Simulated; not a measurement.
`CC[CH2][SbH2]` + `[NH2][Al]([OH])[OH]` → `C[NH][Al]([OH])[OH]` + `C[CH2][SbH2]`  (substitution at a C–C bond)

Program: an electronic-structure code. Geometries: PBE0-D4/def2-TZVP. ΔE: electronic, gas phase. CCSD(T)/CBS is the MP2 limit (def2-TZVPP, def2-QZVPP) plus CCSD(T) − MP2 in def2-TZVPP, frozen cores. DFT in def2-TZVPP. B3LYP here is the variant with VWN-RPA as its local correlation; programs differ in this. Elements past krypton have def2 core potentials. For Sb outer-core shells are correlated without core-valence functions, which leaves a few kJ/mol of doubt a bond. Each species was taken in one conformer, which may not be the lowest.

```csv
level,ΔE (kJ/mol)
PBE-D4,41.8
r2SCAN-D4,45.1
B3LYP-D4,41.2
HF/def2-TZVPP,41.6
MP2/def2-TZVPP,49.8
SCS-MP2/def2-TZVPP,46.2
MP2/def2-QZVPP,51.0
MP2/CBS(def2),51.8
```

Problem. What does CCSD(T)/CBS give? (An estimate is asked.)

Solution. The calculation gave: +48.4 kJ/mol. The listed levels differ from it by -6.6, -3.3, -7.2, -6.8, 1.4, -2.2, 2.6, 3.4 kJ/mol.

Largest T1 diagnostic among the species: 0.012.

In def2-TZVPP, CCSD(T) changes the Hartree–Fock value by +4.7 kJ/mol (the triples alone add +0.3 kJ/mol) and MP2 changes it by +8.2 kJ/mol.

CCSD(T)/CBS has its own doubt, a few kJ/mol and more with outer-core shells, so smaller differences from it don't rank the levels.

Wall-clock times of runs on species here: CCSD(T)/def2-TZVPP single point (4 runs), 13 s to 3.1 min each. They ran on 2 to 4 threads of various AMD EPYC, Arm Neoverse and Intel Xeon processors (where recorded), plus one NVIDIA H100 GPU for one of the runs. Some shared hosts and GPUs; development build.
